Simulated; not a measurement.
# Which is lower?

The two ends of one reaction step of CF7Si, doublet (PBE0-D4/def2-TZVP).

A:

F1  (-1.664, -0.094, -0.861)
Si2  (-0.389, 0.481, -1.557)
F3  (0.718, -0.621, -1.617)
F4  (-0.750, 0.929, -3.009)
F5  (0.139, 1.711, -0.752)
C6  (0.419, -0.518, 1.678)
F7  (0.158, -1.800, 1.766)
F8  (1.694, -0.271, 1.853)
F9  (-0.326, 0.183, 2.499)
(Å)

B:

F1  (-0.998, -0.147, 1.139)
Si2  (-0.541, 0.630, -2.131)
F3  (0.313, -0.617, -1.662)
F4  (-0.191, 0.912, -3.647)
F5  (-0.076, 1.881, -1.284)
C6  (0.103, -0.563, 1.745)
F7  (0.325, -1.821, 1.430)
F8  (1.120, 0.178, 1.361)
F9  (-0.055, -0.455, 3.049)
(Å)

Computed with an electronic-structure code (basis: def2-TZVPP); correlated methods freeze the cores; orbitals are unrestricted. B3LYP uses VWN-RPA correlation.

(1) Which structure is lower at CCSD(T), and by how much? (To be estimated.)

T1 diagnostic: at most 0.013. ⟨S²⟩ of the unrestricted Hartree–Fock references: 0.75 (a pure state has 0.75).

Answers

(1) By the calculation: A, by 141.4 kJ/mol (electronic energy, against the other). By their contacts, A is a complex of SiF₄ ([F][Si]([F])([F])[F]) + CF₃ ([F][C]([F])[F]) and B is a complex of CF₄ ([F][C]([F])([F])[F]) + SiF₃ ([F][Si]([F])[F]).

All methods give the same order:

```csv
method,E(B) − E(A) (kJ/mol)
SPW92,110.1
PBE-D4,122.6
BLYP-D4,139.6
r2SCAN-D4,138.9
B97M-V,142.3
PBE0-D4,129.0
B3LYP-D4,142.7
r2SCAN0-D4,142.5
BHLYP-D4,150.2
CAM-B3LYP-D4,140.9
wB97X-V,136.1
wB97M-V,136.1
B2PLYP,143.7
PBE-QIDH,136.2
RPA on PBE,135.9
HF,155.2
MP2,139.0
CCSD,144.6
CCSD(T),141.4
```

Labels in which every atom is bracketed show which atoms are joined, not bond orders.

For scale, one of the runs: CCSD(T)/def2-TZVPP, 290 basis functions, launched by `dft run in.yaml --threads 4 --pin off --events-out ev --progress --plain --max-ram 66560MiB --backend cuda --devices 0, --max-vram 37GiB`. Time: 34 s of wall clock on 4 CPU threads of an AMD EPYC 7R13 and a share of one NVIDIA H100; the host was shared. Peak host memory: 1.2 GiB.
